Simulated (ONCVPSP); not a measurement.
## Building the ONCV potential for Cm (Z = 96) (PBE, scalar-relativistic).

Input for ONCVPSP 4.0.1:

```
# ATOM AND REFERENCE CONFIGURATION
# atsym  z   nc   nv     iexc    psfile
  Cm 96.00   13    5        4      upf
#
#   n    l    f
    1    0    2.00
    2    0    2.00
    2    1    6.00
    3    0    2.00
    3    1    6.00
    3    2   10.00
    4    0    2.00
    4    1    6.00
    4    2   10.00
    4    3   14.00
    5    0    2.00
    5    1    6.00
    5    2   10.00
    5    3    6.00
    6    0    2.00
    6    1    6.00
    6    2    2.00
    7    0    2.00
#
# PSEUDOPOTENTIAL AND OPTIMIZATION
# lmax
    3
#
#   l,   rc,      ep,       ncon, nbas, qcut
    0    2.35    0.00    3    7    5.80
    1    2.45    0.00    4    7    5.70
    2    3.45    0.00    4    9    4.90
    3    1.00    0.00    3    6   12.60
#
# LOCAL POTENTIAL
# lloc, lpopt,  rc(5),   dvloc0
    3    5    1.00    0.00
#
# VANDERBILT-KLEINMAN-BYLANDER PROJECTORs
# l, nproj, debl
    0    2    2.80
    1    3    3.70
    2    2    1.20
    3    0    1.10
#
# MODEL CORE CHARGE
# icmod, fcfact, rcfact
    3    2.25    1.05
#
# LOG DERIVATIVE ANALYSIS
# epsh1, epsh2, depsh
   -4.00    5.00    0.02
#
# OUTPUT GRID
# rlmax, drl
    6.00    0.01
#
# TEST CONFIGURATIONS
# ncnf
    4
# nvcnf
#   n    l    f
    5
    5    3    7.00
    6    0    2.00
    6    1    6.00
    6    2    1.00
    7    0    2.00
#
    5
    5    3    7.00
    6    0    2.00
    6    1    6.00
    6    2    1.00
    7    0    1.00
#
    5
    5    3    7.00
    6    0    2.00
    6    1    6.00
    6    2    1.00
    7    0    0.00
#
    5
    5    3    7.00
    6    0    2.00
    6    1    6.00
    6    2    0.00
    7    0    2.00
#
```

Command:

```bash
oncvpsp.x < Cm.dat > Cm.out
```

Resulting log (shortened: citation, most of the input echo, consistency checks and plot data are left out):

```
ONCVPSP  (Optimized Norm-Conservinng Vanderbilt PSeudopotential)
scalar-relativistic version 4.0.1

#   n    l    f        energy (Ha)
    1    0    2.00    -4.7403252E+03
    2    0    2.00    -9.0128631E+02
    2    1    6.00    -7.3607619E+02
    3    0    2.00    -2.3092240E+02
    3    1    6.00    -1.8557067E+02
    3    2   10.00    -1.4903530E+02
    4    0    2.00    -6.0555914E+01
    4    1    6.00    -4.5782046E+01
    4    2   10.00    -3.1886603E+01
    4    3   14.00    -1.7485294E+01
    5    0    2.00    -1.3952198E+01
    5    1    6.00    -9.2863059E+00
    5    2   10.00    -4.6293301E+00
    5    3    6.00    -3.8929766E-01
    6    0    2.00    -2.1797671E+00
    6    1    6.00    -1.0422230E+00
    6    2    2.00    -1.0565058E-01
    7    0    2.00    -1.8172450E-01

Reference configufation results
  iterations    26
  all-electron total energy (Ha)   -3.12254246D+04

Begin loop to  construct optimized pseudo wave functions
and semi-local pseudopoentials for all angular momenta

Calculating optimized projector #   1

 for l=   0

    Fraction of norm inside rc  0.980475
    Optimizing pswf for qcut=   5.79 a_B^-1,  ecut=  16.77 Ha
    Residual kinetic energy error=  3.39D-07 Ha

    Energy error per electron        Cutoff
         Ha          eV             Ha
         0.01000     0.27211        7.38
         0.00100     0.02721       10.43
         0.00010     0.00272       12.72
         0.00001     0.00027       14.27

Calculating optimized projector #   2

 for l=   0

    Fraction of norm inside rc  0.117853
    Optimizing pswf for qcut=   5.79 a_B^-1,  ecut=  16.77 Ha
    Residual kinetic energy error=  3.46D-07 Ha

    Energy error per electron        Cutoff
         Ha          eV             Ha
         0.01000     0.27211        5.82
         0.00100     0.02721       10.01
         0.00010     0.00272       12.64
         0.00001     0.00027       14.39

   Wellstate for l =  1  n =  9
     eigenvalue =   2.6578
     asymptotic potential =   3.1578
     half-point radius =  4.5053

   Wellstate for l =  1  n = 10
     eigenvalue =   6.3578
     asymptotic potential =   6.8578
     half-point radius =  3.8366

Calculating optimized projector #   1

 for l=   1

    Fraction of norm inside rc  0.917097
    Optimizing pswf for qcut=   5.71 a_B^-1,  ecut=  16.29 Ha
    Residual kinetic energy error=  5.05D-07 Ha

    Energy error per electron        Cutoff
         Ha          eV             Ha
         0.01000     0.27211        4.34
         0.00100     0.02721        8.91
         0.00010     0.00272       12.14
         0.00001     0.00027       14.00

Calculating optimized projector #   2

 for l=   1

    Fraction of norm inside rc  0.155910
    Optimizing pswf for qcut=   5.71 a_B^-1,  ecut=  16.29 Ha
    Residual kinetic energy error=  5.17D-05 Ha

    Energy error per electron        Cutoff
         Ha          eV             Ha
         0.01000     0.27211        6.82
         0.00100     0.02721       12.70
         0.00010     0.00272       15.76
         0.00001     0.00027       29.61

Calculating optimized projector #   3

 for l=   1

    Fraction of norm inside rc  0.128170
    Optimizing pswf for qcut=   5.71 a_B^-1,  ecut=  16.29 Ha
    Residual kinetic energy error=  3.29D-04 Ha

    Energy error per electron        Cutoff
         Ha          eV             Ha
         0.01000     0.27211       13.48
         0.00100     0.02721       15.64
         0.00010     0.00272       30.84
         0.00001     0.00027       41.23

   Wellstate for l =  2  n =  8
     eigenvalue =   1.0943
     asymptotic potential =   1.5943
     half-point radius =  5.8912

Calculating optimized projector #   1

 for l=   2

    Fraction of norm inside rc  0.735495
    Optimizing pswf for qcut=   4.89 a_B^-1,  ecut=  11.98 Ha
    Residual kinetic energy error=  3.76D-09 Ha

    Energy error per electron        Cutoff
         Ha          eV             Ha
         0.01000     0.27211        4.49
         0.00100     0.02721        6.21
         0.00010     0.00272        7.71
         0.00001     0.00027        8.88

Calculating optimized projector #   2

 for l=   2

    Fraction of norm inside rc  0.286751
    Optimizing pswf for qcut=   4.89 a_B^-1,  ecut=  11.98 Ha
    Residual kinetic energy error=  3.66D-08 Ha

    Energy error per electron        Cutoff
         Ha          eV             Ha
         0.01000     0.27211        5.15
         0.00100     0.02721        6.75
         0.00010     0.00272        8.07
         0.00001     0.00027        9.21

Calculating optimized projector #   1

 for l=   3

    Fraction of norm inside rc  0.424534
    Optimizing pswf for qcut=  12.58 a_B^-1,  ecut=  79.12 Ha
    Residual kinetic energy error=  2.00D-04 Ha

    Energy error per electron        Cutoff
         Ha          eV             Ha
         0.01000     0.27211       59.08
         0.00100     0.02721       71.05
         0.00010     0.00272      101.25
         0.00001     0.00027      221.54

Construct Vanderbilt / Kleinmman-Bylander projectors

B matrix Hermiticity error, ll=   0
   1   2    2.3723E-04

  Orthonormal projector coefficients  1.8354E+01  1.2452E+00

B matrix Hermiticity error, ll=   1
   1   2    3.9414E-04
   1   3   -7.7326E-04
   2   3    2.9069E-04

  Orthonormal projector coefficients  1.9009E+01  3.3181E+00  4.8638E-01

B matrix Hermiticity error, ll=   2
   1   2   -7.0194E-05

  Orthonormal projector coefficients  7.4792E+00  4.1313E-01

Model core correction analysis
  based on d2Exc/dn_idn_j

d2excae - all-electron derivatives

   -1.671084D-02   -1.581862D-02   -1.150022D-02   -4.005167D-03
   -1.750122D-03
   -1.581844D-02   -2.295757D-02   -1.821619D-02   -5.180366D-03
   -1.418256D-03
   -1.150002D-02   -1.821615D-02   -2.023135D-02   -1.010632D-02
   -3.084708D-03
   -4.005044D-03   -5.180281D-03   -1.010623D-02   -1.605517D-02
   -1.526390D-02
   -1.749937D-03   -1.418107D-03   -3.084163D-03   -1.526187D-02
   -2.207165D-02

d2excps - pseudofunction derivatives with no core correction

   -3.255602D-02   -2.701773D-02   -1.723811D-02   -4.885226D-03
   -2.699851D-03
   -2.701747D-02   -2.759394D-02   -1.941717D-02   -5.792286D-03
   -2.003881D-03
   -1.723827D-02   -1.941707D-02   -2.043141D-02   -1.033391D-02
   -3.294955D-03
   -4.885140D-03   -5.792223D-03   -1.033383D-02   -1.605865D-02
   -1.532400D-02
   -2.699734D-03   -2.003393D-03   -3.294401D-03   -1.532197D-02
   -2.214468D-02

rms 2nd derivative error    4.887420E-03

rmatch, rhocmatch    1.0577    9.4655

Teter function model core charge with specified parameters

d2excps - pseudofunction derivatives with core correction

   -2.820810D-02   -2.414449D-02   -1.629809D-02   -4.819361D-03
   -2.407980D-03
   -2.414457D-02   -2.408390D-02   -1.880652D-02   -5.776502D-03
   -1.636506D-03
   -1.629808D-02   -1.880648D-02   -2.032197D-02   -1.035271D-02
   -3.222061D-03
   -4.819258D-03   -5.776440D-03   -1.035263D-02   -1.606871D-02
   -1.531878D-02
   -2.407829D-03   -1.636362D-03   -3.221508D-03   -1.531675D-02
   -2.210733D-02

rms 2nd derivative error    3.588930E-03

Pseudoatom total energy  -96.442330

Diagnostic tests using Vanderbilt-Kleinman-Bylander pseudopotentials
  1 or more projectors used as specified by nproj input data

   l    rcore       rmatch      e in        delta e   norm test  slope test

   0   2.3577774   2.4293646  -2.1797671   0.0000019   1.0001916   1.0001778
   0   2.3577774   2.4293646  -0.1817245   0.0000031   1.0000342   1.0000072

   1   2.4586045   2.5332530  -1.0422230  -0.0000007   1.0001128   1.0001138
   1   2.4586045   2.5332530   2.6577770   0.0000194   1.0002555   1.0002555
   1   2.4586045   2.5332530   6.3577770   0.0001915   1.0003156   1.0003156

   2   3.4575906   3.5625705  -0.1056506  -0.0000006   1.0000095   1.0000091
   2   3.4575906   3.5625705   1.0943494   0.0000086   1.0000598   1.0000598

   3   1.0022857   1.0327173  -0.3892977   0.0000974   1.0000192   0.9996864

 Testing for bound ghosts
   n   l    E NL Schr. Eq   E Basis Diag.   E Cutoff

       0                      -11.395341     34.46  WARNING - GHOST(-)
   1   0       -2.179765       -2.179092     34.46
   2   0       -0.181721       -0.170808     34.46

   2   1       -1.042224       -1.042085     50.36

   3   2       -0.105651       -0.105418     37.09

 Testing for highly-localized positive-energy ghosts
       l    <radius>/rc     E Basis Diag.   E Cutoff

       1        0.187828        0.937171     50.36  WARNING - GHOST(+)

       2        0.219877        0.321318     37.09  WARNING - GHOST(+)

Test configuration 0

   n   l     f        eae           eps        diff
   1   0  2.0000-4740.32524813
   2   0  2.0000 -901.28630742
   2   1  6.0000 -736.07618682
   3   0  2.0000 -230.92239639
   3   1  6.0000 -185.57067240
   3   2 10.0000 -149.03530446
   4   0  2.0000  -60.55591359
   4   1  6.0000  -45.78204552
   4   2 10.0000  -31.88660286
   4   3 14.0000  -17.48529398
   5   0  2.0000  -13.95219824
   5   1  6.0000   -9.28630587
   5   2 10.0000   -4.62933008
   5   3  6.0000   -0.38929766   -0.38920027    9.74D-05
   6   0  2.0000   -2.17976713   -2.17976526    1.88D-06
   6   1  6.0000   -1.04222303   -1.04222372   -6.85D-07
   6   2  2.0000   -0.10565058   -0.10565119   -6.09D-07
   7   0  2.0000   -0.18172450   -0.18172142    3.08D-06

    Total energies and differences
      AE_ref= -3.12254246D+04  AE_tst= -3.12254246D+04  dif=  0.00D+00
      PS_ref= -9.64423298D+01  PS_tst= -9.64423298D+01  dif=  1.71D-13
      PSP excitation error= -1.71D-13

Test configuration 1

   n   l     f        eae           eps        diff
   1   0  2.0000-4740.14456048
   2   0  2.0000 -901.09617575
   2   1  6.0000 -735.88666350
   3   0  2.0000 -230.71916130
   3   1  6.0000 -185.36743884
   3   2 10.0000 -148.83270103
   4   0  2.0000  -60.35510509
   4   1  6.0000  -45.58179679
   4   2 10.0000  -31.68643659
   4   3 14.0000  -17.28367390
   5   0  2.0000  -13.75614870
   5   1  6.0000   -9.09517914
   5   2 10.0000   -4.44826456
   5   3  7.0000   -0.24988151   -0.24957194    3.10D-04
   6   0  2.0000   -2.05989006   -2.05127949    8.61D-03
   6   1  6.0000   -0.95364642   -0.95231153    1.33D-03
   6   2  1.0000   -0.07374954   -0.07498573   -1.24D-03
   7   0  2.0000   -0.16635620   -0.16573830    6.18D-04

    Total energies and differences
      AE_ref= -3.12254246D+04  AE_tst= -3.12256561D+04  dif= -2.31D-01
      PS_ref= -9.64423298D+01  PS_tst= -9.66707786D+01  dif= -2.28D-01
      PSP excitation error= -3.03D-03

Test configuration 2

   n   l     f        eae           eps        diff
   1   0  2.0000-4740.38169311
   2   0  2.0000 -901.33230017
   2   1  6.0000 -736.12279464
   3   0  2.0000 -230.95495246
   3   1  6.0000 -185.60323064
   3   2 10.0000 -149.06846491
   4   0  2.0000  -60.59098764
   4   1  6.0000  -45.81767896
   4   2 10.0000  -31.92229946
   4   3 14.0000  -17.51950372
   5   0  2.0000  -13.99198447
   5   1  6.0000   -9.33104959
   5   2 10.0000   -4.68413929
   5   3  7.0000   -0.48560175   -0.48572939   -1.28D-04
   6   0  2.0000   -2.29636862   -2.28803535    8.33D-03
   6   1  6.0000   -1.18986085   -1.18830959    1.55D-03
   6   2  1.0000   -0.28776700   -0.28910898   -1.34D-03
   7   0  1.0000   -0.36333840   -0.36260820    7.30D-04

    Total energies and differences
      AE_ref= -3.12254246D+04  AE_tst= -3.12253936D+04  dif=  3.10D-02
      PS_ref= -9.64423298D+01  PS_tst= -9.64088237D+01  dif=  3.35D-02
      PSP excitation error= -2.53D-03

Test configuration 3

   n   l     f        eae           eps        diff
   1   0  2.0000-4740.65808961
   2   0  2.0000 -901.60723908
   2   1  6.0000 -736.39774501
   3   0  2.0000 -231.22917734
   3   1  6.0000 -185.87745222
   3   2 10.0000 -149.34267322
   4   0  2.0000  -60.86531688
   4   1  6.0000  -46.09200579
   4   2 10.0000  -32.19659781
   4   3 14.0000  -17.79373307
   5   0  2.0000  -14.26617465
   5   1  6.0000   -9.60530148
   5   2 10.0000   -4.95844782
   5   3  7.0000   -0.75912381   -0.75973050   -6.07D-04
   6   0  2.0000   -2.57127841   -2.56313773    8.14D-03
   6   1  6.0000   -1.46269050   -1.46073355    1.96D-03
   6   2  1.0000   -0.53375787   -0.53501278   -1.25D-03

    Total energies and differences
      AE_ref= -3.12254246D+04  AE_tst= -3.12249220D+04  dif=  5.03D-01
      PS_ref= -9.64423298D+01  PS_tst= -9.59378132D+01  dif=  5.05D-01
      PSP excitation error= -1.97D-03

Test configuration 4

   n   l     f        eae           eps        diff
   1   0  2.0000-4740.42969237
   2   0  2.0000 -901.38237129
   2   1  6.0000 -736.17288801
   3   0  2.0000 -231.00405267
   3   1  6.0000 -185.65231112
   3   2 10.0000 -149.11777902
   4   0  2.0000  -60.63992757
   4   1  6.0000  -45.86665221
   4   2 10.0000  -31.97132832
   4   3 14.0000  -17.56842898
   5   0  2.0000  -14.04109488
   5   1  6.0000   -9.38043755
   5   2 10.0000   -4.73436219
   5   3  7.0000   -0.53557473   -0.53509095    4.84D-04
   6   0  2.0000   -2.34829590   -2.33913302    9.16D-03
   6   1  6.0000   -1.23717856   -1.23697043    2.08D-04
   7   0  2.0000   -0.38631413   -0.38584358    4.71D-04

    Total energies and differences
      AE_ref= -3.12254246D+04  AE_tst= -3.12254650D+04  dif= -4.04D-02
      PS_ref= -9.64423298D+01  PS_tst= -9.64776417D+01  dif= -3.53D-02
      PSP excitation error= -5.07D-03
```

Note: ghosts flagged at negative energy: s at -310.1 eV; GHOST(+) flagged for d at 8.7 eV, p at 25.5 eV. A true bound ghost makes a file unfit for plane-wave use.

The run took about 8 s on one core of a shared server CPU.
